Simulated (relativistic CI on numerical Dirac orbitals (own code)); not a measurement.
**Calculated levels, Ds⁹⁺**

Computed by Dirac-Coulomb-Breit CI, KLI orbitals optimised for each configuration, a model potential for QED, unscaled Slater integrals (own radial code, finite nucleus).

Configuration list (outside the closed core [Xe] 4f14 5d10): 5f¹⁴6s²6p⁶6d, 5f¹⁴6s²6p⁶7s, 5f¹⁴6s²6p⁶6f, 5f¹⁴6s²6p⁶7p, 5f¹⁴6s²6p⁵6d², 5f¹⁴6s²6p⁶6g, 5f¹⁴6s²6p⁶7d, 5f¹⁴6s²6p⁶8s, 5f¹⁴6s²6p⁵6d6f, 5f¹³6s²6p⁶6d², 5f¹⁴6s²6p⁶5g, 5f¹⁴6s²6p⁶8p, 5f¹⁴6s²6p⁵6d7s, 5f¹⁴6s²6p⁶7f, 5f¹⁴6s6p⁶6d², 5f¹³6s²6p⁶6d7s, 5f¹³6s²6p⁶6d5g, 5f¹⁴6s²6p⁶9s, 5f¹⁴6s²6p⁵6d6g, 5f¹⁴6s²6p⁵6d7p, 5f¹³6s²6p⁶6d7p, 5f¹⁴6s6p⁶6d6f. Double excitations out of closed p, d and f shells are left out; levels of such configurations are missing from the list, as are those of other unlisted configurations, and high levels can miss mixing partners.

The lowest level is 5f¹⁴6s²6p⁶6d ²D3/2, with 100 % of that term; Hund's rules for 5f¹⁴6s²6p⁶6d give ²D with J = 3/2, in agreement.

```tsv
No.	Configuration	Term	J	E (cm⁻¹)	%	Lifetime (s)
1	5f¹⁴6s²6p⁶6d	²D	3/2	0	100	
2	5f¹⁴6s²6p⁶6d	²D	5/2	32311	100	2.73e-03
3	5f¹⁴6s²6p⁶7s	²S	1/2	127516	99	7.94e-05
4	5f¹⁴6s²6p⁶7p	²P°	1/2	231844	98	6.73e-11
5	5f¹⁴6s²6p⁶7p	²P°	3/2	324459	99	2.87e-11
6	6p⁵6d²(3F)	⁴D°	1/2	355853	89	5.01e-09
7	6p⁵6d²(3F)	⁴D°	3/2	356417	52	1.20e-08
8	6p⁵6d²(3F)	⁴F°	5/2	365077	38	1.51e-09
9	6p⁵6d²(3F)	⁴G°	7/2	371673	33	1.13e-09
10	6p⁵6d²(3F)	⁴D°	5/2	380295	28	2.78e-10
11	5f¹⁴6s²6p⁶6f	²F°	7/2	387414	37	1.41e-10
12	5f¹⁴6s²6p⁶6f	²F°	5/2	387488	49	1.58e-10
13	6p⁵6d²(3P)	⁴P°	3/2	388031	34	1.77e-09
14	6p⁵6d²(3F)	⁴G°	9/2	392060	69	5.52e-03
15	5f¹⁴6s²6p⁶6f	²F°	7/2	396402	39	8.03e-11
16	6p⁵6d²(1D)	²D°	3/2	396996	41	7.36e-10
17	6p⁵6d²(3F)	²F°	5/2	398422	38	1.80e-09
18	6p⁵6d²(3F)	⁴G°	11/2	400976	57	9.21e-02
19	6p⁵6d²(3F)	²G°	7/2	406757	33	5.73e-10
20	6p⁵6d²(3P)	⁴P°	1/2	409871	31	1.16e-08
21	6p⁵6d²(1D)	²F°	7/2	415274	36	2.87e-09
22	6p⁵6d²(1D)	²D°	5/2	416834	41	1.08e-09
23	6p⁵6d²(3P)	²D°	3/2	420719	36	2.88e-09
24	6p⁵6d²(3F)	²G°	9/2	421634	50	4.00e-03
25	6p⁵6d²(1G)	²H°	11/2	427096	57	2.09e-03
26	6p⁵6d²(3P)	²D°	5/2	431140	52	7.18e-09
27	6p⁵6d²(1G)	²G°	9/2	440418	57	1.07e-03
28	6p⁵6d²(1D)	²F°	7/2	441904	49	7.12e-11
29	6p⁵6d²(1D)	²P°	1/2	444282	58	2.01e-10
30	6p⁵6d²(3P)	²D°	3/2	445789	46	1.14e-11
31	6p⁵6d²(1G)	²F°	5/2	458578	60	7.27e-12
32	6p⁵6d²(3P)	²P°	1/2	464048	56	1.30e-11
33	5f¹⁴6s²6p⁶7d	²D	3/2	464529	99	3.99e-11
34	6p⁵6d²(1S)	²P°	3/2	472269	60	4.23e-10
35	6p⁵6d²(3F)	²F°	7/2	474384	37	1.28e-11
36	5f¹⁴6s²6p⁶7d	²D	5/2	477459	99	7.00e-11
37	5f¹⁴6s²6p⁵6d7s	⁴P°	1/2	485785	88	9.80e-11
38	6p⁵6d²(3F)	²D°	5/2	485918	40	1.09e-11
39	6p⁵6d²(1S)	²P°	3/2	487499	39	1.70e-11
40	5f¹³6d²(3F)	⁴F°	7/2	489872	31	1.13e-08
41	5f¹³6d²(3F)	⁴D°	5/2	493091	27	3.76e-11
42	5f¹³6d²(3F)	⁴P°	3/2	493986	25	5.55e-11
43	5f¹³6d²(3F)	²I°	11/2	496049	41	3.05e-03
44	5f¹³6d²(3F)	⁴H°	9/2	497217	28	1.88e-03
45	5f¹⁴6s²6p⁵6d7s	⁴P°	3/2	499561	46	4.51e-11
46	5f¹⁴6s²6p⁶8s	²S	1/2	501251	100	3.78e-11
47	5f¹⁴6s²6p⁵6d7s	⁴F°	7/2	508082	51	1.63e-09
48	5f¹⁴6s²6p⁵6d7s	⁴D°	5/2	508154	31	6.80e-11
49	5f¹⁴6s²6p⁵6d7s	²P°	1/2	510570	65	9.53e-12
50	5f¹⁴6s²6p⁵6d7s	²D°	3/2	516106	48	1.82e-11
51	5f¹⁴6s²6p⁵6d7s	²F°	5/2	516134	45	1.72e-11
52	5f¹³6d²(3P)	⁴F°	9/2	518162	57	3.92e-04
53	5f¹³6d²(3P)	⁴F°	7/2	520463	30	1.07e-08
54	5f¹³6d²(3F)	⁴P°	1/2	523310	35	1.04e-09
55	5f¹³6d²(3F)	⁴D°	7/2	523868	36	2.65e-09
56	5f¹³6d²(3F)	⁴I°	13/2	524102	65	1.15e-03
57	5f¹³6d²(3F)	⁴P°	5/2	525214	34	6.87e-10
58	5f¹³6d²(3F)	⁴S°	3/2	525397	23	2.55e-10
59	5f¹³6d²(3F)	⁴H°	11/2	527023	53	9.23e-04
60	5f¹⁴6s²6p⁵6d7s	⁴F°	9/2	528417	68	7.06e-05
61	5f¹³6d²(3P)	²G°	7/2	531539	37	2.07e-08
62	5f¹³6d²(1G)	²K°	15/2	531788	64	3.05e-03
63	5f¹³6d²(3P)	⁴F°	9/2	532108	22	4.12e-04
64	5f¹³6d²(1G)	²P°	1/2	532244	48	1.36e-10
65	5f¹³6d²(1G)	²D°	5/2	532445	44	1.57e-10
66	5f¹³6d²(1G)	²P°	3/2	533667	36	1.31e-10
67	5f¹³6d²(3P)	⁴G°	11/2	535551	41	1.28e-03
68	5f¹³6d²(3P)	²F°	5/2	536604	42	2.39e-10
69	5f¹³6d²(3F)	⁴I°	9/2	537977	48	9.43e-04
70	5f¹³6d²(3F)	⁴H°	7/2	538197	41	2.14e-08
```

Energies count from the lowest computed level; ° marks odd parity; lifetimes are radiative, by E1, M1, E2, M2, E3 decay to levels of this space only. Percentages are summed over parent terms; the parents shown are those of the largest component, closed shells are left out there.

The mean weight of the leading LS term, summed over parents, in these 70 levels is 51 %, and that of the leading jj configuration (from the same eigenvectors) 82 %, so jj coupling describes them better and the LS labels are nominal.

At this charge transitions that keep the count of f electrons are usually good to a few per cent. Terms inside the open d or f shell come out 10 to 20 % too wide with unscaled integrals. Levels and lines within the n = 5 or 6 shells can be off by up to 10 % or somewhat more, and those that change n by about 2 %, since core polarisation is missing. Levels that differ in their count of f electrons can be misplaced by several ten thousand cm⁻¹, since the correlation energy of f electrons is missing or only estimated; rates across such gaps can be off by orders of magnitude.

LS names give the leading component of a level, which can be under half, so a name can repeat, a term be missing and a line seem to break the LS rules.

Time and hardware: the calculation behind this took 4 s of wall time on one thread of Arm Neoverse V1. The host was shared with other jobs.
